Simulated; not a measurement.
Values are calculated unless marked as measured or tabulated.
Species: Bk2+. Configuration: [Rn] 5f9 (the NIST ground configuration). Code: a radial shooting solver on a logarithmic mesh with Libxc functionals. Model: scalar-relativistic Kohn-Sham, BLYP, spin-polarised, spherical densities, point nucleus; open shells are filled with parallel spins first (spin-orbit coupling, left out, can overturn this in heavy ions).

X-ray form factor f0, the Fourier transform of the density (f0(0) = 95):

sin(theta)/lambda (1/angstrom),f0 (electrons)
0.05,94.007
0.1,91.234
0.15,87.199
0.2,82.513
0.25,77.693
0.3,73.073
0.4,64.972
0.5,58.385
0.6,52.933
0.8,44.308
1,37.807
1.25,31.569
1.5,26.551
2,19.192

The calculation behind this took 0.43 s of wall time on one thread (processor not recorded).
